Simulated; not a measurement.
Q: Spin polarisation of the 5f11 shell in neutral einsteinium. Start: [Rn] 5f(up 5.5, down 5.5) 7s2; electrons of 5f are moved from spin down to spin up, other shells keep equal spins. Calculated with a radial shooting solver on a logarithmic mesh with Libxc functionals: scalar-relativistic Kohn-Sham, r2SCAN, spin-polarised, spherical densities, finite nucleus; meta-GGA in the generalised Kohn-Sham scheme; Fermi nuclear charge, rms radius of each element as measured or else 0.836 A^(1/3) + 0.57 fm. Estimate the energy gained and the exchange splitting at a moment of 3 Bohr magnetons.

A: At moment 3 the spin-polarisation energy is -1.723 eV and the 5f exchange splitting 2.297 eV, that is 0.766 eV per Bohr magneton; E = -I m^2/4 would give I = 0.766 eV.

Cost: of two timed runs behind this, the shorter needed 0.27 s of wall time and the longer 0.56 s, on one thread (processor not recorded).
